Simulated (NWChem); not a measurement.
System: bifluoride (HF$_{2}$ anion); SMILES of its parts F.[F-]

The following NWChem deck was run.

```
start job
memory heap 200 mb stack 900 mb global 1100 mb
charge -1
geometry units angstroms noautosym nocenter noautoz
  F      0.000000     0.000000    -1.150289
  H      0.000000     0.000000     0.000000
  F      0.000000     0.000000     1.150289
end
basis spherical
  * library sadlej_pvtz
end
dft
  xc pbe0
  iterations 150
end
property
  response 1 0.1139
end
task dft property
```

Output (shortened):

```
             Northwest Computational Chemistry Package (NWChem) 7.3.0
             --------------------------------------------------------

                             Geometry "geometry" -> ""
                             -------------------------

 Output coordinates in angstroms (scale by  1.889725989 to convert to a.u.)

  No.       Tag          Charge          X              Y              Z
 ---- ---------------- ---------- -------------- -------------- --------------
    1 F                    9.0000     0.00000000     0.00000000    -1.15028900
    2 H                    1.0000     0.00000000     0.00000000     0.00000000
    3 F                    9.0000     0.00000000     0.00000000     1.15028900

 Effective nuclear repulsion energy (a.u.)      26.9122534133

                              NWChem Property Module
                              ----------------------

                                 NWChem DFT Module
                                 -----------------

 Summary of "ao basis" -> "ao basis" (spherical)
 ------------------------------------------------------------------------------
       Tag                 Description            Shells   Functions and Types
 ---------------- ------------------------------  ------  ---------------------
 F                        sadlej pvtz               10       24   5s3p2d
 H                        sadlej pvtz                5        9   3s2p

            General Information
            -------------------
          SCF calculation type: DFT
          Wavefunction type:  closed shell.
          No. of atoms     :     3
          No. of electrons :    20
           Alpha electrons :    10
            Beta electrons :    10
          Charge           :    -1
          Spin multiplicity:     1
          Use of symmetry is: off; symmetry adaption is: off
          Maximum number of iterations: 150
          AO basis - number of functions:    57
                     number of shells:    25
          Convergence on energy requested:  1.00D-06
          Convergence on density requested:  1.00D-05
          Convergence on gradient requested:  5.00D-04

              XC Information
              --------------
                         PBE0 Method XC Functional
                     Hartree-Fock (Exact) Exchange  0.250
          PerdewBurkeErnzerhof Exchange Functional  0.750
            Perdew 1991 LDA Correlation Functional  1.000 local
           PerdewBurkeErnz. Correlation Functional  1.000 non-local

             Grid Information
             ----------------
          Grid used for XC integration:  medium
          Radial quadrature: Mura-Knowles
          Angular quadrature: Lebedev.
          Tag              B.-S. Rad. Rad. Pts. Rad. Cut. Ang. Pts.
          ---              ---------- --------- --------- ---------
          F                   0.50       49          10.0       434
          H                   0.35       45           9.0       434
          Grid pruning is: on
          Number of quadrature shells:   143
          Spatial weights used:  Erf1

      Superposition of Atomic Density Guess
      -------------------------------------

 Sum of atomic energies:        -199.31859047

 Renormalizing density from      19.00 to     20

      Non-variational initial energy
      ------------------------------

 Total energy =    -205.030093
 1-e energy   =    -349.892194
 2-e energy   =     117.949848
 HOMO         =      -0.077590
 LUMO         =       0.236560

   convergence    iter        energy       DeltaE   RMS-Dens  Diis-err
 ---------------- ----- ----------------- --------- --------- ---------
 d= 0,ls=0.0,diis     1   -200.1591898100 -2.27D+02  2.11D-02  1.50D+00
 d= 0,ls=0.0,diis     2   -200.1394116470  1.98D-02  1.03D-02  1.28D+00
 d= 0,ls=0.0,diis     3   -200.2387631512 -9.94D-02  1.91D-03  6.77D-02
 d= 0,ls=0.0,diis     4   -200.2442582703 -5.50D-03  2.01D-04  5.26D-04
 d= 0,ls=0.0,diis     5   -200.2443022007 -4.39D-05  1.82D-05  7.88D-07
 d= 0,ls=0.0,diis     6   -200.2443022662 -6.55D-08  3.03D-06  1.69D-08

         Total DFT energy =     -200.244302266202
      One electron energy =     -339.779805464035
           Coulomb energy =      133.953300020783
    Exchange-Corr. energy =      -21.330050236207
 Nuclear repulsion energy =       26.912253413257

 Numeric. integr. density =       19.999998194072

                       DFT Final Molecular Orbital Analysis
                       ------------------------------------

 Vector    8  Occ=2.000000D+00  E=-1.097221D-01
              MO Center=  1.6D-11, -1.4D-11, -2.2D-08, r^2= 2.0D+00
   Bfn.  Coefficient  Atom+Function         Bfn.  Coefficient  Atom+Function
  ----- ------------  ---------------      ----- ------------  ---------------
     8      0.544681  1 F  pz                41      0.544681  3 F  pz
    11      0.192989  1 F  pz                44      0.192989  3 F  pz
    30     -0.130471  2 H  pz                 5     -0.072759  1 F  s
    38      0.072759  3 F  s                 14      0.057397  1 F  pz
    47      0.057397  3 F  pz                 4     -0.028719  1 F  s

 Vector    9  Occ=2.000000D+00  E=-1.086896D-01
              MO Center= -2.6D-11, -3.3D-12, -7.9D-08, r^2= 1.9D+00
   Bfn.  Coefficient  Atom+Function         Bfn.  Coefficient  Atom+Function
  ----- ------------  ---------------      ----- ------------  ---------------
     6      0.512957  1 F  px                39     -0.512957  3 F  px
     9      0.239057  1 F  px                42     -0.239057  3 F  px
     7     -0.146235  1 F  py                40      0.146235  3 F  py
    12      0.081547  1 F  px                45     -0.081547  3 F  px
    10     -0.068151  1 F  py                43      0.068151  3 F  py

 Vector   10  Occ=2.000000D+00  E=-1.086896D-01
              MO Center=  1.6D-11,  1.3D-11, -7.9D-08, r^2= 1.9D+00
   Bfn.  Coefficient  Atom+Function         Bfn.  Coefficient  Atom+Function
  ----- ------------  ---------------      ----- ------------  ---------------
     7      0.512957  1 F  py                40     -0.512957  3 F  py
    10      0.239057  1 F  py                43     -0.239057  3 F  py
     6      0.146235  1 F  px                39     -0.146235  3 F  px
    13      0.081547  1 F  py                46     -0.081547  3 F  py
     9      0.068151  1 F  px                42     -0.068151  3 F  px

 Vector   11  Occ=0.000000D+00  E= 1.858799D-01
              MO Center=  6.4D-09, -7.1D-09,  7.5D-08, r^2= 1.0D+01
   Bfn.  Coefficient  Atom+Function         Bfn.  Coefficient  Atom+Function
  ----- ------------  ---------------      ----- ------------  ---------------
    27      1.528782  2 H  s                  5     -0.415259  1 F  s
    38     -0.415260  3 F  s                 14     -0.100284  1 F  pz
    47      0.100284  3 F  pz                 3     -0.083311  1 F  s
    36     -0.083311  3 F  s                 26     -0.066810  2 H  s
    25      0.032331  2 H  s                 11      0.029350  1 F  pz

 Vector   12  Occ=0.000000D+00  E= 2.542390D-01
              MO Center=  5.5D-09, -6.0D-09, -1.4D-07, r^2= 1.1D+01
   Bfn.  Coefficient  Atom+Function         Bfn.  Coefficient  Atom+Function
  ----- ------------  ---------------      ----- ------------  ---------------
     5      4.622817  1 F  s                 38     -4.622817  3 F  s
    33      3.990348  2 H  pz                14      1.586909  1 F  pz
    47      1.586909  3 F  pz                11      0.157146  1 F  pz
    44      0.157146  3 F  pz                30      0.131036  2 H  pz
     8     -0.112848  1 F  pz                41     -0.112848  3 F  pz

 Vector   13  Occ=0.000000D+00  E= 3.068986D-01
              MO Center=  7.9D-11, -5.3D-10,  1.2D-08, r^2= 7.9D+00
   Bfn.  Coefficient  Atom+Function         Bfn.  Coefficient  Atom+Function
  ----- ------------  ---------------      ----- ------------  ---------------
    31     -1.077306  2 H  px                12      0.982063  1 F  px
    45      0.982063  3 F  px                32     -0.963540  2 H  py
    13      0.878355  1 F  py                46      0.878355  3 F  py
    23     -0.135414  1 F  d  1              56      0.135414  3 F  d  1
     6     -0.124505  1 F  px                39     -0.124505  3 F  px

     Multipole analysis of the density
     ---------------------------------

     L   x y z        total         alpha         beta         nuclear
     -   - - -        -----         -----         ----         -------
     0   0 0 0     -1.000000    -10.000000    -10.000000     19.000000

     1   1 0 0     -0.000000     -0.000000     -0.000000      0.000000
     1   0 1 0      0.000000      0.000000      0.000000      0.000000
     1   0 0 1      0.000000      0.000000      0.000000      0.000000

     2   2 0 0     -9.769527     -4.884763     -4.884763      0.000000
     2   1 1 0     -0.000000     -0.000000     -0.000000      0.000000
     2   1 0 1      0.000000      0.000000      0.000000      0.000000
     2   0 2 0     -9.769527     -4.884763     -4.884763      0.000000
     2   0 1 1     -0.000000     -0.000000     -0.000000      0.000000
     2   0 0 2    -16.460303    -50.756110    -50.756110     85.051918

 *** CALLING NEW AORESP DRIVER FOR CLOSED AND OPEN SHELLS ***
 Entering AOResponse driver routine

[...]

 DFT Linear Response polarizability / au
 Frequency  =       0.1139000 / au
 Wavelength =     400.0294381 / nm
              X              Y              Z
 -----------------------------------------------
 X      15.8297205     -0.0000000     -0.0000000
 Y      -0.0000000     15.8297205      0.0000000
 Z      -0.0000000      0.0000000     21.8981009
 -----------------------------------------------
 Eigenvalues =      15.8297205     15.8297205     21.8981009
 Isotropic   =      17.8525139
 Anisotropic =       6.0683804
 -----------------------------------------------

 Magnetic Dipole Response Matrix (nonzero elements):

 Exiting AOResponse driver routine
```

Level: PBE0/Sadlej pVTZ. All runs use the structure optimised with B3LYP/def2-SVPD.
